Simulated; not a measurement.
Basis-set extrapolation for C$_{2}$H$_{5}$NOSi, SMILES `NC1=C[SiH2]O1` (PBE0-D4/def2-TZVP geometry, frozen core). Multiplicity 1, RHF reference.

```csv
,def2-TZVPP,def2-QZVPP
HF,-496.989598,-497.008458
MP2 correlation,-0.872801,-0.936208
CCSD(T) correlation,-0.939554,not run
```

Energies in hartree. Use E(X) = E(∞) + A·exp(−7.88·√X) for Hartree–Fock and E(X) = E(∞) + B·X^(−2.97) for correlation, with X = 3 and 4, and add CCSD(T) minus MP2 of the smaller set to the MP2 limit.

Problem. What is the CCSD(T) energy at the basis-set limit?

Solution. HF limit: -497.008458 + (-0.018860) × 0.13774 = -497.01106. MP2 limit: -0.936208 + (-0.063407) × 0.74074 = -0.98318. Higher-order term: -0.939554 − (-0.872801) = -0.06675. Total: -498.06099 hartree, 346.1 kJ/mol below CCSD(T)/def2-TZVPP.

Wall-clock times of runs on this molecule (10 atoms): PBE0-D4/def2-TZVPP single point, 2.9 s; PBE0-D4/def2-TZVP vibrational analysis, 2.3 min. They ran on 4 threads of virtual AMD Turin. The hosts were shared with other jobs. The program was a development build.
